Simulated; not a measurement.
Cost and result for the atomization energy of CH6F2Si2, SMILES `FC(F)[SiH2][SiH3]` (11 atoms, 10 bonds).

Cartesian coordinates in Å:
```
F 2.051 0.092 -0.964
C 1.483 -0.853 -0.156
F 1.882 -0.583 1.123
Si -0.436 -0.763 -0.283
Si -1.159 1.369 0.350
H 1.918 -1.820 -0.434
H -0.980 -1.825 0.605
H -0.794 -1.081 -1.691
H -0.563 2.393 -0.546
H -0.762 1.642 1.755
H -2.641 1.430 0.241
```

Total charge 0; spin multiplicity 1. Geometry: relaxed with PBE0-D4/def2-TZVP. It is one conformer, not always the lowest. Program: an electronic-structure code. All runs use 4 threads of an Arm Neoverse V1 on a shared host. Times are those of one run each, without the atoms' runs, and a repeat can differ threefold. Electronic energies, without spin–orbit coupling; frozen cores. CCSD(T)/CBS adds CCSD(T) − MP2 in def2-TZVPP to the MP2 limit, and its time is that of the two runs behind it. T1 = 0.013. B3LYP takes the VWN-RPA correlation (the form of Gaussian; ORCA's B3LYP/G).

CCSD(T)/CBS is a level of theory with its own doubt, some kJ/mol a heavy atom from the limit and from the frozen cores, so smaller differences don't rank the functionals.

```json
{"level": "PBE-D4/def2-TZVPP (with forces)", "functions": "261", "wall time": "2.6 s"}
{"level": "PBE0-D4/def2-TZVPP", "functions": "261", "wall time": "3.4 s"}
{"level": "B3LYP-D4/def2-TZVPP (with forces)", "functions": "261", "wall time": "4.7 s"}
{"level": "r2SCAN-D4/def2-TZVPP (with forces)", "functions": "261", "wall time": "5.5 s"}
{"level": "B2PLYP/def2-TZVPP", "functions": "261", "wall time": "5.5 s"}
{"level": "ωB97X-V/def2-TZVPP", "functions": "261", "wall time": "8.5 s"}
{"level": "ωB97M-V/def2-TZVPP (with forces)", "functions": "261", "wall time": "12 s"}
{"level": "MP2/def2-QZVPP", "functions": "491", "wall time": "21 s"}
{"level": "CCSD(T)/def2-TZVPP", "functions": "261", "wall time": "2.9 min"}
{"level": "CCSD(T)/CBS(def2)", "functions": "–", "wall time": "3.3 min"}
```

What atomization energy does each give, and how far from CCSD(T)/CBS? (Estimate.)

Computed: 
| level | atomization (kJ/mol) | difference from CCSD(T)/CBS | per bond |
| --- | --- | --- | --- |
| PBE-D4/def2-TZVPP (with forces) | 3599.3 | 35.3 | 3.5 |
| PBE0-D4/def2-TZVPP | 3538.6 | -25.4 | -2.5 |
| B3LYP-D4/def2-TZVPP (with forces) | 3554.5 | -9.5 | -0.9 |
| r2SCAN-D4/def2-TZVPP (with forces) | 3569.3 | 5.3 | 0.5 |
| B2PLYP/def2-TZVPP | 3510.0 | -54.0 | -5.4 |
| ωB97X-V/def2-TZVPP | 3593.0 | 29.0 | 2.9 |
| ωB97M-V/def2-TZVPP (with forces) | 3567.1 | 3.1 | 0.3 |
| MP2/def2-QZVPP | 3556.1 | -7.9 | -0.8 |
| CCSD(T)/def2-TZVPP | 3468.3 | -95.7 | -9.6 |
| CCSD(T)/CBS(def2) | 3564.0 | 0.0 | 0.0 |

In def2-TZVPP, CCSD(T) changes the Hartree–Fock value by +860.8 kJ/mol (the triples alone add +46.6 kJ/mol) and MP2 changes it by +891.8 kJ/mol; breaking electron pairs costs correlation energy, which Hartree–Fock lacks. From PBE to PBE0 (25 % exact exchange), in def2-TZVPP and without D4, the atomization energy moves by −57.4 kJ/mol: exact exchange takes away binding that semilocal exchange gives to molecules. The D4 term adds +35.4 kJ/mol with B3LYP and +18.7 kJ/mol with PBE0; it sums over pairs of atoms, weighted by their polarisabilities, and B3LYP, whose exchange is more repulsive, gets the larger term.
